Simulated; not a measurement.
Species: Rb+. Configuration: [Kr] (the NIST ground configuration).

All-electron calculation, non-relativistic Kohn-Sham, exchange-only PBE, spin-polarised, spherical densities, point nucleus; relativity is left out, which matters for an element this heavy. Program: a radial shooting solver on a logarithmic mesh with Libxc functionals.

Energy parts (hartree):
| part | energy |
|---|---|
| total | -2937.77927 |
| kinetic | 2937.77927 |
| electron-nucleus | -7009.25893 |
| Hartree | 1230.96553 |
| exchange | -97.26515 |

Orbitals (lengths in bohr, moments of r in powers of bohr; <r^-3> diverges for s and p1/2; r(max) is where P^2 peaks):
\begin{tabular}{lrrrrrr}
orbital & occ. & eigenvalue (hartree) & <r^4> & r(max) & <r^-3> & <r> \\ \hline
1s & 2 & -542.0031 & 0.00001322 & 0.02728 & - & 0.04129 \\
2s & 2 & -71.55248 & 0.002621 & 0.1536 & - & 0.1823 \\
2p & 6 & -64.98632 & 0.001796 & 0.1213 & 1521 & 0.1569 \\
3s & 2 & -10.70450 & 0.1539 & 0.4610 & - & 0.5220 \\
3p & 6 & -8.33618 & 0.1715 & 0.4508 & 228.1 & 0.5237 \\
3d & 10 & -4.06766 & 0.2343 & 0.3926 & 30.86 & 0.5239 \\
4s & 2 & -1.29813 & 9.967 & 1.285 & - & 1.483 \\
4p & 6 & -0.75470 & 20.83 & 1.435 & 22.30 & 1.734 \\
\end{tabular}

The highest occupied level is 4p at -20.536 eV. The electron density at the nucleus is 3.508e+04 e/bohr^3. The density falls to 0.001 e/bohr^3 at r = 3.68 bohr. Summed over all electrons, <r^2> = 32.15 bohr^2, which gives a Langevin (diamagnetic) susceptibility term of -25.5 x 10^-6 cm^3/mol. Virial ratio -V/T = 2.00000.

Cost: the calculation behind this needed 0.15 s on one thread (processor not recorded).
